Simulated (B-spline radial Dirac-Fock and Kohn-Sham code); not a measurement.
# Form factor and incoherent scattering function of Gd²⁵⁺

System: gadolinium as Gd²⁵⁺, configuration 1s2 2s2 2p6 3s2 3p6 3d10 4s2 4p6 4d3.

Method: relativistic Hartree-Fock (Dirac-Fock) wave functions, averaged over the configuration. Computed with an atomic code on a B-spline grid. f₀ is the Fourier transform of the spherical electron density, S the Waller-Hartree incoherent function, and s = sin θ/λ. The electron scattering factor follows from the Mott-Bethe formula f_e = 0.023934 Å⁻¹·(Z − f₀)/s².

```
s (Å⁻¹)      f₀       S  f_e (Å)
      0  39.000   0.000        –
   0.08  38.781   0.201   94.311
    0.1  38.659   0.312   60.652
   0.13  38.427   0.522   36.217
   0.16  38.137   0.782   24.180
   0.19  37.794   1.088   17.374
   0.24  37.108   1.689   11.174
   0.29  36.295   2.387    7.885
   0.35  35.175   3.321    5.632
   0.43  33.495   4.672    3.949
   0.53  31.209   6.430    2.794
   0.65  28.393   8.509    2.017
    0.8  25.059  10.942    1.456
   0.98  21.645  13.565    1.056
   1.21  18.323  16.452    0.747
   1.48  15.519  19.212    0.530
   1.82  12.785  21.956    0.370
   2.23  10.020  24.636    0.260
   2.73   7.505  27.287    0.181
   3.35   5.750  29.810    0.124
   4.11   4.735  32.053    0.084
   5.04   3.892  33.960    0.057
   6.19   2.934  35.496    0.038
```

f₀ starts at the number of electrons, 39, and has fallen to half at s ≈ 1.13 Å⁻¹. The sum of ⟨r²⟩ over the electrons is 4.667 bohr². For an ion f_e diverges as s goes to zero, because of the net charge.
